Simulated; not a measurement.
Ionisation ladder of gold, from Au to Au7+. Each ion is in the ground configuration listed by NIST, and IE = E(next ion) - E(this ion). Method: Dirac Kohn-Sham, BLYP, spin-unpolarised, spherical densities, point nucleus; open shells fill j = l - 1/2 first; computed with a radial shooting solver on a logarithmic mesh with Libxc functionals.

| species | configuration | IE, Delta-SCF (eV) | -e(HOMO) (eV) | HOMO | IE, NIST (eV) | kind | error (eV) |
|---|---|---|---|---|---|---|---|
| Au | [Xe] 4f14 5d10 6s1 | 9.484 | 5.792 | 6s1/2 | 9.226 | exp. | +0.258 |
| Au+ | [Xe] 4f14 5d10 | 20.452 | 14.651 | 5d5/2 | 20.20 | exp. | +0.249 |
| Au2+ | [Xe] 4f14 5d9 | 32.963 | 26.494 | 5d5/2 | 30 | theory | +2.963 |
| Au3+ | [Xe] 4f14 5d8 | 46.640 | 39.624 | 5d5/2 | 45 | theory | +1.640 |
| Au4+ | [Xe] 4f14 5d7 | 61.301 | 53.818 | 5d5/2 | 60 | theory | +1.301 |
| Au5+ | [Xe] 4f14 5d6 | 76.822 | 68.927 | 5d5/2 | 74 | theory | +2.822 |
| Au6+ | [Xe] 4f14 5d5 | 93.107 | 84.843 | 5d5/2 | 94 | theory | -0.893 |
| Au7+ | [Xe] 4f14 5d4 | 112.69 | 103.93 | 5d3/2 | 112 | theory | +0.7 |

Reference values: NIST Atomic Spectra Database (exp. = measured, semi-emp. = semi-empirical, theory = theoretical value adopted there). Errors are taken from the NIST values before rounding. The ionisation energy per charge of the ion left behind rises most, in proportion, at Au+ ([Xe] 4f14 5d10), from 9.484 to 10.226 eV. Spin polarisation and multiplet splitting are left out, so open shells lie too high by an amount that depends on their filling.

Beside tabulated values, note that spin-unpolarised runs miss the spin-polarisation part of the exchange energy of open shells.

Cost: 9 timed runs behind this took 0.18 to 3.8 s of wall time each (median 0.19 s), on one thread (processor not recorded).
